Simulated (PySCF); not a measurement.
Compound: C₅H₄OS.
Atom-mapped SMILES: `[O:1]=[CH:2][c:3]1[cH:4][cH:5][s:6][cH:7]1`

Structure used (GFN2-xTB), in Å, numbered top down from 1:
```
atom  x, y, z in Å
O1    -2.686    0.552    0.562
C2    -1.833   -0.231    0.227
C3    -0.415    0.070    0.081
C4     0.572   -0.876   -0.318
C5     1.812   -0.339   -0.375
S6     1.815    1.332    0.055
C7     0.132    1.307    0.313
H8    -2.084   -1.286   -0.005
H9     0.350   -1.903   -0.547
H10    2.734   -0.814   -0.642
H11   -0.390    2.191    0.622
```

Probes without a nucleus sit at each ring's centroid and 1 Å off its mean plane on both sides; NICS is minus the shielding there, NICSzz its component along the normal. Level: GIAO PBE0/pcSseg-1 (PySCF, non-relativistic, gas phase) on the GFN2-xTB geometry, one conformer.

Ring bond lengths (Å), with Mayer bond orders in brackets: C3–C4 1.425 (1.20), C4–C5 1.352 (1.60), C5–S6 1.726 (1.17), S6–C7 1.703 (1.24), C7–C3 1.373 (1.49).

Problem. What do the NICS probes read (ppm)?

Solution. 
| ring | type | NICS(0) | NICS(1), two faces | NICS(1)zz, two faces | rms pucker (Å) | centre to ring atoms, mean (Å) |
| --- | --- | --- | --- | --- | --- | --- |
| C3–C4–C5–S6–C7 | 5-membered ring with S; formal bonds all aromatic | -12.1 | -11.4 / -11.4 | -26.6 / -26.6 | 0.00 | 1.28 |

Problem. What do they say, and how far can they be read as aromaticity?

Solution. 
- C3–C4–C5–S6–C7: mean NICS(1)zz -26.6 ppm, shielded. For a flat ring without four-coordinate atoms the NICS criterion counts such a value as aromatic.

Problem. And the bond-length index? HOMA takes Krygowski's 1993 parameters.

Solution. 
- C3–C4–C5–S6–C7: HOMA 0.80; the largest term is that of C3–C4, α(R − Ropt)² = 0.35. The geometric and the magnetic index point the same way.

Problem. List the ring angles and the Hirshfeld charges of the ring atoms.

Solution. 
- C3–C4–C5–S6–C7: C3 111.7° (-0.042 e), C4 112.5° (-0.065 e), C5 112.1° (-0.080 e), S6 91.2° (+0.141 e), C7 112.4° (-0.058 e); sum 540.0° against 540° for a flat convex ring.

Problem. How shielded are the nuclei of the rings and their hydrogens (means over atoms taken as equivalent)?

Solution. 
```csv
atoms,environment,σ isotropic (ppm)
C3,substituted aromatic carbon,40.6
C4,aromatic CH carbon,52.9
C5,aromatic CH next to a ring sulfur,52.2
S6,thiophene-type sulfur,257.2
C7,aromatic CH next to a ring sulfur,44.7
H9,aromatic hydrogen,24.18
H10,aromatic hydrogen,24.47
H11,aromatic hydrogen,23.40
```

Time and hardware: the PBE0/pcSseg-1 NMR shielding run behind this (11 atoms in its input) took 12 s of wall time on one thread (processor not recorded).
